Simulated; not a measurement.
Computed order of ionisation of caesium. At each step one electron was removed from each of the four highest sub-shells of the ion before, moves of one valence electron (up to charge 6) and the configuration listed by NIST were tried, and the lowest configuration was kept. Code: a radial shooting solver on a logarithmic mesh with Libxc functionals. Model: scalar-relativistic Kohn-Sham, BLYP, spin-polarised, spherical densities, finite nucleus; Fermi nuclear charge, rms radius of each element as measured or else 0.836 A^(1/3) + 0.57 fm. Open shells are filled with parallel spins first.

species	lowest configuration found	NIST configuration	margin to the next tried (eV)	IE (eV)	NIST IE (eV)	kind
Cs	[Xe] 6s1	same	1.467	3.955	3.894	exp.
Cs+	[Xe]	same	13.417	23.271	23.157	exp.
Cs2+	[Kr] 4d10 5s2 5p5	same	13.927	33.283	33.195	semi-emp.
Cs3+	[Kr] 4d10 5s2 5p4	same	14.535	43.817	43	theory
Cs4+	[Kr] 4d10 5s2 5p3	same	15.160	57.647	56	theory
Cs5+	[Kr] 4d10 5s2 5p2	same	12.980	69.558	69	theory
Cs6+	[Kr] 4d10 5s2 5p1	same	14.257	81.726	83	theory
Cs7+	[Kr] 4d10 5s2	same	15.776	111.68	110	semi-emp.
Cs8+	[Kr] 4d10 5s1	same	62.437	127.15	125.6	semi-emp.
Cs9+	[Kr] 4d10	same	64.525	210.19	213	exp.
Cs10+	[Kr] 4d9	same	88.543	236.08	233	theory
Cs11+	[Kr] 4d8	same	89.418	262.64	261	theory
Cs12+	[Kr] 4d7	same	90.260	289.81	289	theory
Cs13+	[Kr] 4d6	same	91.062	317.57	316	theory

Reference values: NIST Atomic Spectra Database (exp. = measured, semi-emp. = semi-empirical, theory = theoretical value adopted there). Open shells are spherical and high-spin; term and fine-structure splittings are not resolved. Spin-orbit splitting is averaged out at the scalar-relativistic level. Tried without a valid solution: [Xe] 4f1.

Run times: 15 timed runs behind this needed 0.2 to 3.9 s of wall time each (median 0.22 s), on one thread (processor not recorded).
